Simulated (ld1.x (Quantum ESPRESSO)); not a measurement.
# Transferability test, ultrasoft potential for gallium (Ga)

Ga (Z = 31), ultrasoft, made with ld1.x (Quantum ESPRESSO) 7.5 (BP86, scalar-relativistic). Core [Ne], reference 3s2 3p6 3d10 4s2 4p1. Waves: 3s (bound): rcut 0.85, rcutus 1.05 bohr; 4s (bound): rcut 0.85, rcutus 1.05 bohr; 3p (bound): rcut 0.95, rcutus 1.15 bohr; 4p (bound): rcut 0.95, rcutus 1.15 bohr; 3d (bound): rcut 0.45, rcutus 0.60 bohr; 3d channel at -0.4 Ry: rcut 0.45, rcutus 0.60 bohr. Local part: all-electron potential smoothed inside 0.65 bohr (lloc = -2). Core correction: none. Augmentation charge: PSQ, radius 0.35 bohr.

Energies are relative to the spin-unpolarised reference configuration 3s2 3p6 3d10 4s2 4p1; without spin polarisation the order of configurations can differ from experiment.

Its overlap operator is not positive definite in a basis up to 400 Ry (lowest eigenvalue p -0.50), so the file is unfit for use: the generalised eigenproblem breaks down once the basis is large enough, and its test numbers describe a broken file.

```csv
valence configuration,charge,ΔE all-electron (eV),error AE − PS (meV)
3s2 3p6 3d10 4s2 4p0,+1,5.829,-0.3
3s2 3p6 3d10 4s1 4p0,+2,27.164,-1.4
3s2 3p6 3d10 4s0 4p0,+3,58.420,-2.2
3s2 3p6 3d10 4s1 4p1,+1,13.246,-0.5
3s2 3p6 3d10 4s0 4p3,0,13.422,-0.4
3s2 3p6 3d10 4s2 4p1.3,-0.3,-0.574,0.0
3s2 3p5 3d10 4s2 4p1,+1,108.304,-4.9
```

Levels in the configuration 3s2 3p6 3d10 4s0 4p0:

```
level  all-electron (eV)  pseudo (eV)
   3s           -181.791     -181.773
   3p           -132.533     -132.539
   3d            -52.549      -52.565
```

The ghost test of this file was not conclusive.

The calculation behind this took 3 s of wall time on one thread (processor not recorded).
